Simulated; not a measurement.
The numbers below are computed, except where a source is named.
Tm2+, 67 electrons, occupied as [Xe] 4f13.

Code: a radial shooting solver on a logarithmic mesh with Libxc functionals. Model: Dirac Kohn-Sham, PBE, spin-unpolarised, spherical densities, finite nucleus; open shells fill j = l - 1/2 first; Fermi nuclear charge, rms radius 5.2256 fm.

Energy parts (eV):
part                      energy
total                 -369531.33
kinetic                409078.79
electron-nucleus      -914940.14
Hartree                144128.20
exchange-correlation    -7798.18

Orbitals (lengths in bohr, moments of r in powers of bohr; <r^-3> diverges for s and p1/2):
| orbital | occ. | eigenvalue (eV) | <r^-3> |
|---|---|---|---|
| 1s1/2 | 2 | -59217.40 | - |
| 2s1/2 | 2 | -9997.312 | - |
| 2p1/2 | 2 | -9530.814 | - |
| 2p3/2 | 4 | -8550.640 | 12820 |
| 3s1/2 | 2 | -2257.809 | - |
| 3p1/2 | 2 | -2052.263 | - |
| 3p3/2 | 4 | -1845.287 | 2814 |
| 3d3/2 | 4 | -1494.234 | 480.3 |
| 3d5/2 | 6 | -1448.999 | 418.1 |
| 4s1/2 | 2 | -456.2636 | - |
| 4p1/2 | 2 | -373.5618 | - |
| 4p3/2 | 4 | -326.8691 | 634.9 |
| 4d3/2 | 4 | -190.7418 | 92.98 |
| 4d5/2 | 6 | -182.2499 | 79.42 |
| 4f5/2 | 6 | -18.1731 | 11.77 |
| 4f7/2 | 7 | -16.9748 | 11.18 |
| 5s1/2 | 2 | -67.8587 | - |
| 5p1/2 | 2 | -45.5469 | - |
| 5p3/2 | 4 | -39.7973 | 76.34 |

The highest occupied level is 4f7/2 at -16.975 eV. The electron density at the nucleus is 9.496e+05 e/bohr^3.

Timing: the run behind this took 0.21 s of wall time on one thread (processor not recorded).
